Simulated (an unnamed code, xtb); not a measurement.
Two structures of C3H5BO2

Structure X: a singlet given by its coordinates. Structure Y: `B[C@@H]1O[C@@H]1C=O`, a singlet. Both are isolated molecules in the gas phase, relaxed with PBE0-D3(BJ)/def2-SVP; the shapes shown needn't be the lowest conformers.

X (Å):

```tsv
atom	x (Å)	y (Å)	z (Å)
C	-0.9236	1.2085	0.5455
C	0.3178	1.7212	-0.1094
C	0.5484	0.8293	-1.2583
B	-1.4022	-0.0907	-0.2621
O	-0.9173	2.3900	-0.2542
O	-0.3059	-0.0414	-1.4500
H	-2.4883	-0.0129	-0.8031
H	-1.1891	-1.1623	0.2799
H	-1.0223	1.4013	1.6209
H	1.1401	2.2699	0.3608
H	1.4093	0.8818	-1.9446
```

Close contacts (Å): C1–C2 1.49, C1–B4 1.60, C1–O5 1.43, C2–C3 1.47, C2–O5 1.41, C3–O6 1.23, B4–O6 1.62, C1–H9 1.10, C2–H10 1.09, C3–H11 1.10, B4–H7 1.22, B4–H8 1.22.

Y (Å):

```yaml
atoms:
  - { symbol: C, position_ang: [-1.4030, 0.1213, 0.0996] }
  - { symbol: C, position_ang: [-0.0676, 0.0846, 0.7942] }
  - { symbol: C, position_ang: [1.1730, 0.5334, 0.0916] }
  - { symbol: B, position_ang: [-1.4890, 0.5419, -1.3893] }
  - { symbol: O, position_ang: [-1.0063, 1.0643, 1.0879] }
  - { symbol: O, position_ang: [2.1914, -0.1019, 0.0932] }
  - { symbol: H, position_ang: [-1.1174, 1.6332, -1.7416] }
  - { symbol: H, position_ang: [-1.9129, -0.2494, -2.1958] }
  - { symbol: H, position_ang: [-2.0857, -0.6511, 0.4836] }
  - { symbol: H, position_ang: [0.0877, -0.7121, 1.5357] }
  - { symbol: H, position_ang: [1.0740, 1.5198, -0.4294] }
```

Quicker runs give these differences E(Y) − E(X): GFN2-xTB +0.798 eV; HF/STO-3G +1.336 eV (at GFN2-xTB geometries); r2SCAN-D4/def2-SVP +0.646 eV (at GFN2-xTB geometries).

Task: Estimate E(Y) − E(X) at the level CCSD(T)/def2-SVP + ΔMP2/def2-TZVPP.

Result: Calculated at CCSD(T)/def2-SVP + ΔMP2/def2-TZVPP: E(Y) − E(X) = +0.509 eV, so structure X lies lower.

How the difference moves with the method:

```json
{"level": "GFN2-xTB", "geometry": "GFN2-xTB", "E(Y) − E(X) (eV)": "+0.798", "departure from the last row (eV)": "+0.290", "job, with rough time for the two": "optimisation"}
{"level": "HF/STO-3G", "geometry": "GFN2-xTB", "E(Y) − E(X) (eV)": "+1.336", "departure from the last row (eV)": "+0.827", "job, with rough time for the two": "single point, 0.38 s"}
{"level": "r2SCAN-D4/def2-SVP", "geometry": "GFN2-xTB", "E(Y) − E(X) (eV)": "+0.646", "departure from the last row (eV)": "+0.137", "job, with rough time for the two": "single point, 2.8 s"}
{"level": "PBE0-D3(BJ)/def2-SVP", "geometry": "PBE0-D3(BJ)/def2-SVP", "E(Y) − E(X) (eV)": "+0.651", "departure from the last row (eV)": "+0.142", "job, with rough time for the two": "optimisation, 50 s"}
{"level": "HF/def2-SVP", "geometry": "PBE0-D3(BJ)/def2-SVP", "E(Y) − E(X) (eV)": "+0.110", "departure from the last row (eV)": "−0.398", "job, with rough time for the two": "part of the CCSD(T) run"}
{"level": "MP2/def2-SVP", "geometry": "PBE0-D3(BJ)/def2-SVP", "E(Y) − E(X) (eV)": "+0.520", "departure from the last row (eV)": "+0.011", "job, with rough time for the two": "part of the CCSD(T) run"}
{"level": "CCSD(T)/def2-SVP", "geometry": "PBE0-D3(BJ)/def2-SVP", "E(Y) − E(X) (eV)": "+0.510", "departure from the last row (eV)": "+0.002", "job, with rough time for the two": "single point"}
{"level": "CCSD(T)/def2-SVP + ΔMP2/def2-TZVPP", "geometry": "PBE0-D3(BJ)/def2-SVP", "E(Y) − E(X) (eV)": "+0.509", "departure from the last row (eV)": "", "job, with rough time for the two": "single point, 39 s"}
```

None of the levels shown reverses the order. The largest departure from CCSD(T)/def2-SVP + ΔMP2/def2-TZVPP is that of HF/STO-3G, 0.827 eV. The last row adds to CCSD(T) the change of the MP2 difference between the two basis sets, here −0.002 eV.

With harmonic frequencies from PBE0-D3(BJ)/def2-SVP (ideal gas, rigid rotor, one conformer each, 298.15 K, 1 atm): on the last row, ΔE + ΔZPE = +0.431, ΔH = +0.471, ΔG = +0.376 eV.

The correlated steps freeze 6 core orbitals. Programs: unnamed code, xtb 6.7.1; the last row on 2 threads of Intel(R) Xeon(R) Platinum 8375C CPU @ 2.90GHz (Ice Lake) on a shared host.

Wall time of the runs with 11 atoms in the input: unnamed code (12 runs), 0.18 s to 1.8 min each. They ran on 2 threads of Intel Xeon Platinum 8375C (Ice Lake). The machines were shared, and the unnamed code was a development build.
